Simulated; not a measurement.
Excited configurations of neutral radon: one electron is placed in a higher orbital outside [Hg] 6p5. The ground configuration is [Rn]. Method: scalar-relativistic Kohn-Sham, SCAN, spin-polarised, spherical densities, finite nucleus; open shells are filled with parallel spins first (spin-orbit coupling, left out, can overturn this in heavy ions); meta-GGA in the generalised Kohn-Sham scheme; Fermi nuclear charge, rms radius 5.6915 fm; computed with a radial shooting solver on a logarithmic mesh with Libxc functionals. Excitation = E - E(ground); binding = E(ion) - E, where the ion is the core of charge +1; n* = 1/sqrt(2 binding) in atomic units, and the quantum defect is n - n*.

| outer orbital | excitation (eV) | binding (eV) | eigenvalue (eV) | <r> (bohr) |
|---|---|---|---|---|
| 5f | 10.968 | 0.895 | -0.423 | 17.83 |
| 6d | 9.914 | 1.949 | -0.657 | 7.368 |
| 6f | 11.252 | 0.612 | -0.351 | 30.38 |
| 7p | 9.531 | 2.333 | -1.347 | 8.257 |
| 7d | 10.685 | 1.178 | -0.622 | 15.47 |
| 7f | 11.424 | 0.439 | -0.271 | 45.81 |

The Delta-SCF ionisation energy is 11.863 eV (NIST Atomic Spectra Database: 10.749 eV, measured). Self-interaction in the functional shifts the binding energies and quantum defects, so they are the method's values and not measured ones. Open shells are spherical and high-spin; term and fine-structure splittings are not resolved. Spin-orbit splitting is averaged out at the scalar-relativistic level.

Cost: 8 timed runs behind this took 0.29 to 1.7 s of wall time each (median 0.42 s), on one thread (processor not recorded).
